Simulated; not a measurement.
Consider the ligand exchange at the Si–N bond: `O[SiH](O)N[SiH2]Cl` + `CN[SiH2]F` → `CN([SiH2]F)[SiH2]Cl` + `N[SiH](O)O`.

Program: an electronic-structure code. Geometries: PBE0-D4/def2-TZVP. ΔE: electronic, gas phase. CBS: MP2 limit from def2 TZ/QZ plus the TZ coupled-cluster correction, frozen cores. This one scheme is used for every species. DFT in def2-TZVPP. Each species was taken in one conformer, which may not be the lowest.

```
             level  ΔE (kJ/mol)
            B2PLYP          8.6
SCS-MP2/def2-QZVPP          5.6
```

(1) What does CCSD(T)/CBS give? (Best estimate.)

Largest T1 diagnostic among the species: 0.011.

Results:

(1) Computed: +6.1 kJ/mol. The listed levels differ from it by 2.5, -0.5 kJ/mol.

In def2-TZVPP, CCSD(T) changes the Hartree–Fock value by −7.1 kJ/mol (the triples alone add −1.0 kJ/mol) and MP2 changes it by −8.5 kJ/mol.

CCSD(T)/CBS has its own doubt, a few kJ/mol and more with outer-core shells, so smaller differences from it don't rank the levels.

Wall times of runs on species here: PBE0-D4/def2-TZVP vibrational analysis (2 runs), 1.7 to 3.2 min each. They ran on 2 threads of AMD EPYC 7R13. Shared hosts; development build.
